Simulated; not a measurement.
Cl3+, configuration [Ne] 3s2 3p2. Calculated with a radial shooting solver on a logarithmic mesh with Libxc functionals: scalar-relativistic Kohn-Sham, LDA (Slater exchange, Perdew-Zunger correlation), spin-unpolarised, spherical densities, finite nucleus; Fermi nuclear charge, rms radius 3.3654 fm.

Local quantities along the radius. ELF = 1/(1 + alpha^2) is the electron localisation function; alpha = (tau - tau_W)/tau_unif compares the Pauli kinetic energy density with that of the uniform gas. tau is taken from the large components.

```
   r/bohr * ELF (the largest magnitude, 1, reaches the edge; | marks zero)
 0.004743 |                                                      *
 0.005348 |                                                      *
 0.006029 |                                                      *
 0.006744 |                                                      *
 0.007604 |                                                      *
 0.008573 |                                                      *
 0.009666 |                                                      *
   0.0109 |                                                      *
  0.01219 |                                                      *
  0.01374 |                                                      *
   0.0155 |                                                      *
  0.01747 |                                                      *
  0.01954 |                                                      *
  0.02204 |                                                      *
  0.02484 |                                                      *
  0.02801 |                                                      *
  0.03158 |                                                      *
  0.03533 |                                                      *
  0.03983 |                                                      *
  0.04491 |                                                      *
  0.05063 |                                                      *
  0.05664 |                                                     *
  0.06386 |                                                    *
    0.072 |                                                   *
  0.08118 |                                               *
  0.09153 |                                         *
   0.1024 |                                *
   0.1154 |                      *
   0.1301 |               *
   0.1467 |            *
   0.1641 |            *
   0.1851 |                *
   0.2086 |                       *
   0.2352 |                                *
   0.2652 |                                       *
   0.2967 |                                           *
   0.3345 |                                             *
   0.3771 |                                              *
   0.4252 |                                              *
   0.4756 |                                            *
   0.5363 |                                       *
   0.6046 |                           *
   0.6817 |            *
   0.7686 |     *
   0.8597 |     *
   0.9694 |          *
    1.093 |                        *
    1.232 |                                       *
    1.378 |                                             *
    1.554 |                                              *
    1.752 |                                             *
    1.976 |                                         *
    2.228 |                                  *
    2.491 |                       *
    2.809 |           *
    3.167 |   *
    3.571 |*
    3.994 *
    4.504 *
    5.078 *
```

On this mesh the ELF has minima near r = 0.15, 0.86 bohr, which separate the shells, and maxima near 0.38 (0.86), 1.6 (0.86).

The run behind this took 0.07 s of wall time on one thread (processor not recorded).
